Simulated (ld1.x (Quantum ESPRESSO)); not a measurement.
# Np (Z = 93), TM: configuration errors across variants

neptunium (Np), norm-conserving Troullier–Martins (Kleinman–Bylander form), made with ld1.x (Quantum ESPRESSO) 7.5 (PBEsol, fully relativistic). Core [Xe] 4f14 5d10, reference 5f4 6s2 6p6 6d1 7s0 7p0 (charge +2). Waves: 6p (bound): rc 2.30 bohr; 6d (bound): rc 3.85 bohr; 5f (bound): rc 1.40 bohr; 6s (bound): rc 2.15 bohr. Local part: the s channel. Core correction: none.

Open shells are filled in proportion to 2j + 1 (rel_dist='average').

All-electron excitation energies from the reference (eV): (1) 5f4 6s2 6p6 6d1 7s2 7p0 -19.105; (2) 5f4 6s2 6p6 6d1 7s1 7p0 -12.240; (3) 5f4 6s2 6p6 6d0 7s0 7p0 18.291; (4) 5f5 6s2 6p6 6d0 7s1 7p0 -13.594; (5) 5f5 6s2 6p6 6d0 7s2 7p0 -19.910; (6) 5f4 6s2 6p6 6d1 7s1.5 7p0 -16.315; (7) 5f4 6s2 6p6 6d1 7s0 7p1 -8.176.

Tests that are not counted but printed errors over 1 eV. “wave 6s (bound): rc 2.15 bohr becomes 6s (bound): rc 2.32 bohr”: 5f5 6s2 6p6 6d0 7s2 7p0 (an occupied level unbound or not found, printed error +2.8 eV); 5f4 6s2 6p6 6d1 7s1.5 7p0 (pseudo-atom not self-consistent, printed error -1587 eV). “all radii scaled by about 1.19 (s 2.56, p 2.74, d 4.60, f 1.66 bohr)”: 5f5 6s2 6p6 6d0 7s2 7p0 (pseudo-atom not self-consistent, printed error -1596 eV).

2 further variants failed, have other tests or too few solved ones, and are left out.

A true bound ghost makes a file unfit for plane-wave use even where its test errors are small: the radial tests pick states by their node count and pass the ghost by. Where a test does run into it, the solver fails or the error is huge.

Errors AE − PS in meV (a dash: test not solved or not reliable):

| change | (1) | (2) | (3) | (4) | (5) | (6) | (7) | bound ghosts |
| --- | --- | --- | --- | --- | --- | --- | --- | --- |
| base | +1881 | +1212 | -3.3 | +915 | +1388 | +1598 | +50 | not determined |
| wave 6d (bound): rc 3.85 bohr becomes 6d (bound): rc 3.20 bohr | +1883 | +1212 | -7.5 | +923 | +1396 | +1599 | +50 | not determined |
| wave 6s (bound): rc 2.15 bohr becomes 6s (bound): rc 2.32 bohr | +3149 | +2011 | -2.9 | +1549 | – | – | -50 | not determined |
| all radii scaled by about 1.19 (s 2.56, p 2.74, d 4.60, f 1.66 bohr) | +5436 | +3409 | +35 | +2830 | – | +4557 | – | p1/2 |
| wave 5f (bound): rc 1.40 bohr becomes 5f (bound): rc 1.24 bohr | +1880 | +1211 | -3.4 | +912 | +1385 | +1598 | +50 | not determined |

Q: Give the same row for: wave 6p (bound): rc 2.30 bohr becomes 6p (bound): rc 2.24 bohr.

A: +1881, +1212, -3.2, +913, +1386, +1598, +48; bound ghosts: not determined.

Time and hardware: 6 timed runs behind this took 6.5 to 10 s of wall time each (median 6.8 s), on one thread (processor not recorded).
